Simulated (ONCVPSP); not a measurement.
## americium, ONCV: configuration errors across variants

- Element: americium (Am)
- Generator: ONCVPSP 4.0.1
- Type: optimised norm-conserving Vanderbilt (ONCV)
- Functional: PBEsol
- Relativity: scalar-relativistic
- Frozen core: [Xe] 4f14 5d10
- Valence charge: 17
- Reference configuration: 5f7 6s2 6p6 7s2
- Partial waves: 6s+7s: rc 2.35 bohr, ncon 5, nbas 9, qcut 4.8 1/bohr, 2 projectors; 6p: rc 1.60 bohr, ncon 4, nbas 8, qcut 5.6 1/bohr, 2 projectors, debl 2.7 Ha; d scattering state at 0.46 Ha: rc 2.55 bohr, ncon 4, nbas 7, qcut 4.1 1/bohr, 3 projectors, debl 2.1 Ha; 5f: rc 1.40 bohr, ncon 5, nbas 10, qcut 12.6 1/bohr, 2 projectors, debl 0.5 Ha
- Local potential: polynomial inside 1.05 bohr (lpopt 5, dvloc0 3 Ha)
- Core correction: Teter function fitted to the true core (icmod 2), fcfact 0.7

In the d channel the program set the typed energies aside and used 0.050, 2.150, 4.250 Ha.

All-electron excitation energies from the reference (eV): (1) 5f7 6s2 6p6 7s1 6.419; (2) 5f7 6s2 6p6 7s0 18.220; (3) 5f7 6s1 6p6 7s2 56.112.

A true bound ghost makes a file unfit for plane-wave use even where its test errors are small: the radial tests pick states by their node count and pass the ghost by.

Errors AE − PS in meV (a dash: test not solved or not reliable):

```csv
change,(1),(2),(3),bound ghosts,GHOST(+) flags above zero
base,-4.6,-12,-120,"s, p",d
"s: ncon 3, nbas 7",-4.5,-12,-193,"s, p",d
core correction none,-4.5,-11,-106,"s, p",d
s: nbas 10,-4.6,-12,-131,"s, p",d
p: qcut 3.7,-4.6,-12,-117,s,"p, d"
s: qcut 4; p: qcut 4.7; d: qcut 3.4; f: qcut 10.5,-4.6,-12,-163,"s, p",d
s: qcut 3.3,-4.6,-12,-199,"s, p",d
```

Q: Give the same row for: all radii but the core radius scaled by about 1.03 (s 2.42, p 1.66, d 2.64, f 1.44 bohr); local potential polynomial inside 1.08 bohr (lpopt 5, dvloc0 3 Ha).

A: -4.6, -12, -133; bound ghosts: s; GHOST(+) flags above zero: p, d.

Run times: 8 timed runs behind this took 6.7 to 7.6 s of wall time each (median 7.1 s), on one thread (processor not recorded).
